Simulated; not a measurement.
Reaction (atomization): `[NH2][Zn][AlH][Cl]` → Al• + Cl• + 3 H• + N• + Zn (atom)

Program: an electronic-structure code. Geometries: PBE0-D4/def2-TZVP. ΔE: electronic, gas phase. CCSD(T)/CBS adds triple-zeta CCSD(T) − MP2 to the extrapolated MP2 energy (def2 sets, frozen cores). This one scheme is used for every species, atoms too. Functionals use def2-TZVPP. HSE06 is defined as in plane-wave codes. No spin–orbit coupling; open shells (•) take unrestricted orbitals. Spin–orbit coupling would lower the free atoms: a little for Al, Cl. Scalar relativity is left out up to krypton. Each species was taken in one conformer, which may not be the lowest.

`[NH2][Zn][AlH][Cl]`:

```xyz
7

N     1.579    1.208    0.971
Zn    0.265    0.281    0.116
Al   -1.427   -1.023   -1.080
Cl   -1.880   -2.941   -0.310
H     1.759    2.187    0.818
H     1.971    0.924    1.855
H    -2.267   -0.637   -2.371
```

```tsv
level	ΔE (kcal/mol)	difference from CCSD(T)/CBS
HSE06-D4	435.0	-3.8
CAM-B3LYP-D4	437.4	-1.4
HSE06	432.6	-6.2
BHLYP	416.6	-22.2
HF/def2-SVP	298.1	-140.7
CCSD/def2-SVP	391.8	-47.0
CCSD(T)/def2-SVP	396.4	-42.4
CCSD(T)/def2-TZVPP	422.1	-16.7
HF/def2-QZVPP	302.3	-136.5
HF/CBS(def2)	302.5	-136.3
CCSD(T)/CBS	438.8	0
```

Largest T1 diagnostic among the species: 0.018.

From r2SCAN to r2SCAN0 (25 % exact exchange), in def2-TZVPP and without D4, ΔE moves by −9.2 kcal/mol: exact exchange takes away binding that semilocal exchange gives to molecules. In def2-TZVPP, CCSD(T) changes the Hartree–Fock value by +121.8 kcal/mol (the triples alone add +7.8 kcal/mol) and MP2 by +132.5 kcal/mol; breaking electron pairs costs correlation energy, which Hartree–Fock lacks. The D4 term adds +4.8 kcal/mol with B3LYP and +2.5 kcal/mol with PBE0; it sums over pairs of atoms, weighted by their polarisabilities, and B3LYP, whose exchange is more repulsive, gets the larger term.

B3LYP here is the variant with VWN-RPA as its local correlation; programs differ in this.

For atomizations the MP2-based limit and the directly extrapolated one differ by several kJ/mol either way, and by 10 to 25 for some Ge, Se and Sn compounds, so smaller differences from it don't rank the levels.

Wall times of runs on species here (7 atoms): PBE0-D4/def2-TZVPP single point, 4.1 s; CAM-B3LYP-D4/def2-TZVPP single point, 5.5 s; B3LYP-D4/def2-TZVPP single point, 6.5 s; PBE0-D4/def2-TZVP relaxation, 1.9 min; PBE0-D4/def2-TZVP vibrational analysis, 2.1 min. They ran on 2 threads of Arm Neoverse V2. The hosts were shared, so the times are rough. The program was a development build.
